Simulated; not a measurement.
The lawrencium ion Lr+, configuration [Rn] 5f14 7s1 7p1 (not the ground configuration). Calculated with a radial shooting solver on a logarithmic mesh with Libxc functionals: scalar-relativistic Kohn-Sham, r2SCAN, spin-unpolarised, spherical densities, finite nucleus; meta-GGA in the generalised Kohn-Sham scheme; Fermi nuclear charge, rms radius 5.95 fm (estimated from 0.836 A^(1/3) + 0.57 fm).

Unscreened Slater integrals over Kohn-Sham orbitals (eV).

\begin{tabular}{lr}
integral & value \\ \hline
F0(7p,7p) & 5.6360 \\
F2(7p,7p) & 3.1348 \\
F0(7p,7s) & 6.3291 \\
G1(7p,7s) & 3.4970 \\
F0(7p,5f) & 7.2549 \\
F2(7p,5f) & 0.98746 \\
G2(7p,5f) & 0.24465 \\
G4(7p,5f) & 0.21636 \\
F0(7p,6p) & 7.0732 \\
F2(7p,6p) & 1.5445 \\
G0(7p,6p) & 0.26038 \\
G2(7p,6p) & 0.35562 \\
F0(7s,7s) & 7.6082 \\
F0(7s,5f) & 9.7043 \\
G3(7s,5f) & 0.46052 \\
F0(7s,6p) & 9.3439 \\
G1(7s,6p) & 0.96732 \\
F0(5f,5f) & 25.218 \\
F2(5f,5f) & 12.482 \\
F4(5f,5f) & 8.1582 \\
F6(5f,5f) & 5.9966 \\
F0(5f,6p) & 18.932 \\
F2(5f,6p) & 7.9684 \\
G2(5f,6p) & 4.8244 \\
G4(5f,6p) & 3.6039 \\
F0(6p,6p) & 16.429 \\
F2(6p,6p) & 8.9730 \\
\end{tabular}

Derived for the open shells (J is the average intra-shell exchange parameter used in DFT+U). 7p: J = F2/5 = 0.6270 eV.

Timing: the run behind this needed 0.26 s on one thread (processor not recorded).
